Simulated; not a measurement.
C₁₀H₁₁BOs (relaxed from a model of OsCp(C5H4BH2), whose bonding it doesn't keep). The state is a singlet with charge 0. Geometry r2SCAN-D4/def2-SVP.

```xyz
23

Os    0.080    0.061    0.176
C     1.798   -0.846    1.256
C     2.243   -0.405   -0.035
C     1.498   -1.124   -1.026
C     0.596   -2.020   -0.340
C     0.789   -1.849    1.069
H     2.160   -0.477    2.216
H     3.009    0.346   -0.228
H     1.606   -1.028   -2.105
H    -0.095   -2.717   -0.813
H     0.261   -2.383    1.859
C    -1.614    0.993   -0.790
B    -1.501   -0.033   -1.920
C    -0.574    1.996   -0.600
C    -0.334    2.156    0.800
C    -1.223    1.276    1.509
C    -2.012    0.573    0.547
H    -2.156   -1.052   -1.875
H    -0.853    0.231   -2.910
H    -0.044    2.508   -1.404
H     0.401    2.818    1.258
H    -1.272    1.163    2.592
H    -2.766   -0.185    0.765
```

In the def2 sets Os takes a core potential; there is no spin–orbit coupling. HSE06 is defined as in plane-wave codes, on full-range PBE exchange. Single mean-field runs in def2-TZVP are fitted with def2-universal-jkfit.

Task: Estimate the orbital energies around the gap (eV) with r2SCAN-D4/def2-TZVP, B97M-V/def2-TZVP, PBE0-D4/def2-SVP, PBE0-D4/def2-TZVP, HSE06-D4/def2-TZVP.

Result: 
```tsv
orbital	r2SCAN-D4/def2-TZVP	B97M-V/def2-TZVP	PBE0-D4/def2-SVP	PBE0-D4/def2-TZVP	HSE06-D4/def2-TZVP
HOMO−13	-9.96	-10.08	-11.20	-11.13	-10.73
HOMO−12	-9.92	-10.03	-11.15	-11.09	-10.68
HOMO−11	-9.91	-10.02	-11.14	-11.07	-10.66
HOMO−10	-9.82	-9.93	-11.04	-10.99	-10.58
HOMO−9	-9.63	-9.69	-10.68	-10.67	-10.27
HOMO−8	-8.15	-8.15	-9.20	-9.11	-8.71
HOMO−7	-7.94	-7.96	-8.98	-8.93	-8.52
HOMO−6	-7.85	-7.92	-8.96	-8.89	-8.49
HOMO−5	-7.33	-7.41	-8.39	-8.41	-8.00
HOMO−4	-6.71	-6.71	-7.53	-7.51	-7.12
HOMO−3	-6.51	-6.51	-7.34	-7.32	-6.93
HOMO−2	-5.72	-5.66	-6.68	-6.60	-6.21
HOMO−1	-5.30	-5.28	-6.35	-6.28	-5.88
HOMO	-5.28	-5.27	-6.31	-6.26	-5.86
LUMO	-0.81	-0.86	-0.11	-0.14	-0.52
LUMO+1	-0.51	-0.37	0.35	0.33	-0.06
LUMO+2	-0.48	-0.33	0.37	0.35	-0.03
LUMO+3	0.13	0.18	0.95	0.88	0.52
LUMO+4	0.48	0.24	1.26	0.90	0.52
LUMO+5	0.86	0.41	1.42	1.12	0.74
```

Time and hardware: 5 timed runs behind this (inputs of 23 atoms) took 4.7 to 6.5 s of wall time each (median 6 s), on one NVIDIA H100 GPU, with 2 threads of AMD EPYC 7R13. Of these: PBE0-D4/def2-TZVP single point, 4.7 s; PBE0-D4/def2-SVP single point, 4.9 s; r2SCAN-D4/def2-TZVP single point, 6 s; B97M-V/def2-TZVP single point, 6.5 s. Launch command: `dft run in.yaml --threads 2 --pin off --events-out ev --progress --plain --max-ram 32768MiB --backend cuda --devices 0, --max-vram 18GiB`. This isn't a like-for-like benchmark. The hosts and some GPUs were shared, so the times are rough. The program was a development build.
